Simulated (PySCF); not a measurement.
Al(Cl)3(HOMe) (CH4AlCl3O), SMILES CO.[Cl][Al]([Cl])[Cl] (of its parts, which are bonded in the computed structure), neutral, multiplicity 1.

The structure is a stationary point at B3LYP-D3(BJ)/def2-SVP. The structure was generated by enumeration; whether it is a known compound was not checked.

Two levels are set side by side: PBE/def2-TZVP (PySCF) and M06-2X/def2-TZVP (PySCF). Same geometry, gas phase. Differences are taken from unrounded values.

```tsv
quantity	PBE
orbital gap (eV)	5.77
highest occupied level (eV)	-7.16
lowest empty level (eV)	-1.38
dipole moment (D)	5.82
mean polarisability (bohr³)	77.8
```

Problem. These are the PBE values. What does M06-2X give? (The exact figures need the calculation; the answer reports its results.)

Solution. 
```json
[
 {"quantity": "orbital gap (eV)", "M06-2X": "10.08", "PBE minus M06-2X": "-4.31"},
 {"quantity": "highest occupied level (eV)", "M06-2X": "-9.91", "PBE minus M06-2X": "2.75"},
 {"quantity": "lowest empty level (eV)", "M06-2X": "0.17", "PBE minus M06-2X": "-1.55"},
 {"quantity": "dipole moment (D)", "M06-2X": "6.08", "PBE minus M06-2X": "-0.26"},
 {"quantity": "mean polarisability (bohr³)", "M06-2X": "73.7", "PBE minus M06-2X": "4.1"}
]
```

PBE's occupied levels lie high since its potential decays too fast outside the molecule; exact exchange lowers them and widens the gap. Loosely held outer electrons make PBE densities more polarisable. Differences between two approximate levels are no errors against the true value.

Rough cost on one machine, each run with all the roots and properties that it gave: M06-2X against PBE about 3 times.
